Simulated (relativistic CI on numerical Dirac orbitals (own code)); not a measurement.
# Electric-dipole lines of Rf CII

Computed by Dirac-Coulomb-Breit CI, KLI orbitals optimised for each configuration, QED by a radiative potential, unscaled Slater integrals (own radial code, finite nucleus).

CI space (outside the closed core 1s2): 2s, 2p, 3s, 3p, 3d, 4s, 4p, 4d, 4f, 5s, 5p, 5d, 5f, 5g, 6s, 6p, 6d. Levels of other configurations are missing.

| λ vac (nm) | Lower | Upper | A (s⁻¹) | log gf | S velocity/length |
| --- | --- | --- | --- | --- | --- |
| 0.03517 | 2p 2P°_1/2 [2] | 4d 2D_3/2 [12] | 2.78e+15 | -0.69 | 0.99 |
| 0.04377 | 2s 2S_1/2 [1] | 3p 2P°_3/2 [6] | 1.44e+15 | -0.78 | 0.99 |
| 0.04428 | 2p 2P°_1/2 [2] | 3d 2D_3/2 [7] | 7.29e+15 | -0.07 | 1.00 |
| 0.04477 | 2p 2P°_3/2 [3] | 4d 2D_5/2 [14] | 2.24e+15 | -0.39 | 1.00 |
| 0.04770 | 2s 2S_1/2 [1] | 3p 2P°_1/2 [5] | 3.98e+15 | -0.57 | 1.00 |
| 0.05976 | 2p 2P°_3/2 [3] | 3d 2D_5/2 [8] | 6.83e+15 | 0.34 | 1.00 |
| 0.06135 | 2p 2P°_3/2 [3] | 3d 2D_3/2 [7] | 1.12e+15 | -0.60 | 1.00 |
| 0.06970 | 2p 2P°_3/2 [3] | 3s 2S_1/2 [4] | 1.56e+15 | -0.64 | 1.01 |
| 0.11544 | 3p 2P°_3/2 [6] | 5d 2D_5/2 [21] | 3.77e+14 | -0.34 | 1.00 |
| 0.11552 | 3d 2D_3/2 [7] | 5f 2F°_5/2 [20] | 5.15e+14 | -0.21 | 1.00 |
| 0.12095 | 3d 2D_5/2 [8] | 5f 2F°_7/2 [23] | 4.93e+14 | -0.06 | 1.00 |
| 0.12925 | 3p 2P°_1/2 [5] | 4d 2D_3/2 [12] | 5.00e+14 | -0.30 | 0.99 |
| 0.14248 | 3s 2S_1/2 [4] | 4p 2P°_1/2 [10] | 5.02e+14 | -0.51 | 1.00 |
| 0.15258 | 2s 2S_1/2 [1] | 2p 2P°_3/2 [3] | 3.69e+14 | -0.29 | 1.02 |
| 0.16554 | 3p 2P°_3/2 [6] | 4d 2D_5/2 [14] | 7.45e+14 | 0.26 | 1.00 |
| 0.16572 | 3d 2D_3/2 [7] | 4f 2F°_5/2 [13] | 1.49e+15 | 0.57 | 1.00 |
| 0.17076 | 3p 2P°_3/2 [6] | 4d 2D_3/2 [12] | 1.38e+14 | -0.62 | 1.00 |
| 0.17581 | 3d 2D_5/2 [8] | 4f 2F°_7/2 [15] | 1.48e+15 | 0.74 | 1.00 |
| 0.19809 | 3p 2P°_3/2 [6] | 4s 2S_1/2 [9] | 4.15e+14 | -0.31 | 1.01 |
| 0.23598 | 4p 2P°_3/2 [11] | 6d 2D_5/2 [29] | 9.30e+13 | -0.33 | 1.00 |
| 0.28612 | 4p 2P°_1/2 [10] | 5d 2D_3/2 [19] | 7.56e+13 | -0.43 | 0.99 |
| 0.31996 | 4s 2S_1/2 [9] | 5p 2P°_1/2 [17] | 1.12e+14 | -0.47 | 1.01 |
| 0.35595 | 4p 2P°_3/2 [11] | 5d 2D_5/2 [21] | 1.51e+14 | 0.24 | 1.00 |
| 0.35633 | 4d 2D_3/2 [12] | 5f 2F°_5/2 [20] | 2.66e+14 | 0.48 | 1.00 |
| 0.37504 | 4f 2F°_5/2 [13] | 5g 2G_7/2 [22] | 4.57e+14 | 0.89 | 1.00 |
| 0.37508 | 4d 2D_5/2 [14] | 5f 2F°_7/2 [23] | 2.80e+14 | 0.67 | 1.00 |
| 0.38372 | 4f 2F°_7/2 [15] | 5g 2G_9/2 [24] | 4.59e+14 | 1.01 | 1.00 |
| 0.43152 | 4d 2D_3/2 [12] | 5p 2P°_1/2 [17] | 7.21e+13 | -0.40 | 1.01 |
| 0.43323 | 4p 2P°_3/2 [11] | 5s 2S_1/2 [16] | 1.35e+14 | -0.12 | 1.00 |
| 0.51391 | 3s 2S_1/2 [4] | 3p 2P°_3/2 [6] | 6.02e+13 | -0.02 | 1.01 |
| 0.52990 | 3p 2P°_1/2 [5] | 3d 2D_3/2 [7] | 3.84e+13 | -0.19 | 1.00 |
| 0.65596 | 5p 2P°_3/2 [18] | 6d 2D_5/2 [29] | 4.41e+13 | 0.23 | 1.00 |
| 0.80443 | 5d 2D_3/2 [19] | 6p 2P°_1/2 [26] | 3.35e+13 | -0.19 | 1.01 |
| 0.80780 | 5p 2P°_3/2 [18] | 6s 2S_1/2 [25] | 5.32e+13 | 0.02 | 1.00 |
| 1.2420 | 4s 2S_1/2 [9] | 4p 2P°_3/2 [11] | 1.47e+13 | 0.13 | 1.01 |
| 1.2768 | 4p 2P°_1/2 [10] | 4d 2D_3/2 [12] | 1.18e+13 | 0.06 | 1.01 |
| 2.2789 | 3p 2P°_3/2 [6] | 3d 2D_5/2 [8] | 6.27e+11 | -0.53 | 0.95 |
| 2.4697 | 5s 2S_1/2 [16] | 5p 2P°_3/2 [18] | 4.76e+12 | 0.24 | 1.01 |
| 2.5354 | 5p 2P°_1/2 [17] | 5d 2D_3/2 [19] | 4.13e+12 | 0.20 | 1.01 |
| 4.3300 | 6s 2S_1/2 [25] | 6p 2P°_3/2 [27] | 1.88e+12 | 0.32 | 1.02 |
| 4.4418 | 6p 2P°_1/2 [26] | 6d 2D_3/2 [28] | 1.69e+12 | 0.30 | 1.02 |
| 5.3307 | 4p 2P°_3/2 [11] | 4d 2D_5/2 [14] | 2.10e+11 | -0.27 | 0.97 |
| 10.392 | 5p 2P°_3/2 [18] | 5d 2D_5/2 [21] | 7.81e+10 | -0.12 | 0.98 |
| 10.577 | 5d 2D_3/2 [19] | 5f 2F°_5/2 [20] | 5.72e+10 | -0.24 | 1.00 |
| 17.978 | 6p 2P°_3/2 [27] | 6d 2D_5/2 [29] | 3.32e+10 | -0.02 | 1.00 |

Terms are leading LS components. Brackets give the number of a level in order of energy, since labels repeat. The list gives strong lines, with weight on those to low levels. Levels whose partners in the same complex of configurations lie outside the list can be far off, and so can their lines. Rates are taken at the computed energies, electric ones in the length gauge. A velocity-to-length ratio far from 1 marks an uncertain rate.

At this charge energies of transitions that change n are usually good to better than 1 %, and those within a shell (Δn = 0) to a few per cent.

The run behind this took 1.1 s of wall time on one thread (processor not recorded).
